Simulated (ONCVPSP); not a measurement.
revPBE ONCV dataset for samarium (Sm), fully relativistic all-electron reference.

ONCVPSP 4.0.1 input, shortened (lines: element, Z, core and valence counts, functional; n l f; lmax; l rc ep ncon nbas qcut; lloc lpopt rc5 dvloc0; l nproj debl; icmod fcfact rcfact), revPBE, fully relativistic:

```
  Sm 62.00    8    6  -102130      upf
    1    0    2.00
    2    0    2.00
    2    1    6.00
    3    0    2.00
    3    1    6.00
    3    2   10.00
    4    0    2.00
    4    1    6.00
    4    2   10.00
    4    3    5.00
    5    0    2.00
    5    1    6.00
    5    2    1.00
    6    0    2.00
    3
    0    2.35    0.00    4    6    4.70
    1    2.45    0.00    5    8    5.50
    2    1.20    0.00    4    8   12.20
    3    1.60    0.00    4    9   11.10
    4    5    1.20    6.00
    0    2    2.90
    1    1    0.60
    2    2    1.80
    3    2    2.60
    4    0.55    0.00
```

Open shells are filled in proportion to 2j + 1.

All-electron outer shells of the reference configuration (revPBE, scalar-relativistic, ld1.x):

```
shell  level (eV)  outermost node (bohr)  outermost maximum (bohr)
   4p     -254.43                   0.30                      0.56
   4d     -135.46                   0.28                      0.58
   5s      -46.71                   0.68                      1.25
   5p      -26.00                   0.73                      1.42
   4f       -7.94                      –                      0.61
   6s       -3.95                   1.67                      3.53
   5d       -2.70                   0.83                      2.01
```

Is a potential produced?

No. ONCVPSP 4.0.1 stopped with "test_data: must have ncon+3 <= nbas <= ncon+5, l= 0": the input breaks a rule of the program on the basis size: nbas must lie between ncon + 3 and ncon + 5.

Run time: the ONCVPSP run behind this lasted 0.01 s of wall time on one thread (processor not recorded).
